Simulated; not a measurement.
```yaml
crystal:
  periodic: [false, false, false]
  atoms:
    - {symbol: W, position_ang: [0.249245, -0.003255, -0.024670]}
    - {symbol: C, position_ang: [-1.567423, -0.025705, 1.340439]}
    - {symbol: C, position_ang: [-0.777785, 1.119212, 1.730434]}
    - {symbol: C, position_ang: [0.415061, 0.600771, 2.342790]}
    - {symbol: C, position_ang: [0.385182, -0.811942, 2.286869]}
    - {symbol: C, position_ang: [-0.823799, -1.229449, 1.636688]}
    - {symbol: H, position_ang: [-2.587958, 0.009342, 0.945274]}
    - {symbol: H, position_ang: [-1.068575, 2.174663, 1.680091]}
    - {symbol: H, position_ang: [1.253063, 1.202984, 2.707660]}
    - {symbol: H, position_ang: [1.196898, -1.476273, 2.599795]}
    - {symbol: H, position_ang: [-1.156883, -2.263138, 1.489172]}
    - {symbol: C, position_ang: [-1.565411, -0.539451, -1.492465]}
    - {symbol: C, position_ang: [-0.362541, -1.130274, -1.971890]}
    - {symbol: C, position_ang: [0.531649, -0.044927, -2.308871]}
    - {symbol: C, position_ang: [-0.149072, 1.195338, -2.058274]}
    - {symbol: C, position_ang: [-1.430877, 0.890623, -1.540362]}
    - {symbol: H, position_ang: [-2.441268, -1.090506, -1.130569]}
    - {symbol: H, position_ang: [-0.156967, -2.199337, -2.089043]}
    - {symbol: H, position_ang: [1.550558, -0.150059, -2.692304]}
    - {symbol: H, position_ang: [0.274604, 2.196519, -2.188132]}
    - {symbol: H, position_ang: [-2.169702, 1.623452, -1.192555]}
    - {symbol: S, position_ang: [2.037732, 1.654602, 0.024813]}
    - {symbol: H, position_ang: [3.168846, 0.868277, 0.016913]}
    - {symbol: S, position_ang: [2.025112, -1.667449, -0.092006]}
    - {symbol: H, position_ang: [3.170323, -0.904041, -0.019785]}
basis:
  gaussian: {orbitals: def2-TZVP}
total_charge: 1
magnetization: {spin_polarized: true, initial_magnetization: 1}
hamiltonian: {xc: pbe0, dispersion: d4}
scf: {omitted_lower_state_checks: [starts]}
output: {orbitals: {seedname: orbitals}}
```

```sh
$ dft run in.yaml --threads 4 --pin off --events-out ev --progress --plain --max-ram 6963MiB
```

(1) Does this run fit into the memory that it is given?

## Answers

(1) No. It has 496 basis functions, and the program plans for 9 GiB where 7 GiB are given.

Timing: the PBE0-D4/def2-TZVP single point behind this (25 atoms in its input) lasted 17 s of wall time on 4 threads of Intel Xeon Platinum 8259CL. The host was shared, so the time is rough. The program was a development build.
